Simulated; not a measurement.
Input (B3LYP-D3(BJ)/def2-TZVP):

Input:
```yaml
crystal:
  periodic: [false, false, false]
  atoms:
    - {symbol: V, position_ang: [0.11741201, -0.15035816, -0.39879198]}
    - {symbol: O, position_ang: [-1.12270111, -0.92933813, 0.03391768]}
    - {symbol: O, position_ang: [-0.25933266, 1.32089919, -0.56024795]}
    - {symbol: F, position_ang: [1.20006896, -0.23740753, 0.84297700]}
basis:
  gaussian:
    orbitals: def2-TZVP
hamiltonian:
  xc: b3lyp
  dispersion: d3bj
relax: {f_tol: 0.002, max_steps: 150}
```

End of the output:

```
reference -32504.54176653 eV, -1194.5198775503 hartree; 24, 24 occupied and 114, 114 virtual orbitals, 935 factors
relax step   7: F+E_penalty+E_count = -32504.64819566 eV  Δ(F+E_penalty+E_count) = -3.298e-6 eV  max|allowed force component| = 1.837e-4 eV/Å  Δτ_max = 0.0005 Å  (28 SCF iters, accepted)
integrals: 0.06 GiB planned
935 factors; their error is unknown
mean field: 0.51 GiB planned
mean field evaluation 64: about -32504.5415 eV, gradient 1.7e-5 eV
mean field -32504.54154421 eV, -1194.5198693801 hartree, gradient 1.7e-5 eV, S^2 0.000000; 1 other end points of the search recorded, 0 dependent functions left out
the calculation of the forces begins
reference -32504.54176653 eV, -1194.5198775503 hartree; 24, 24 occupied and 114, 114 virtual orbitals, 935 factors
Total energy: -32504.64841798 eV, -1194.5237969188 hartree
Atom 0 at     0.065620    -0.083658    -0.222137 Å, force     0.000184    -0.000053     0.000067 eV/Å
Atom 1 at    -1.226153    -0.986150    -0.065877 Å, force    -0.000112    -0.000027    -0.000012 eV/Å
Atom 2 at    -0.318687     1.379364    -0.690604 Å, force    -0.000071     0.000083    -0.000041 eV/Å
Atom 3 at     1.414667    -0.305761     0.896473 Å, force    -0.000001    -0.000003    -0.000013 eV/Å
Dipole moment:     0.307849    -0.223289    -0.398302 e Å
```
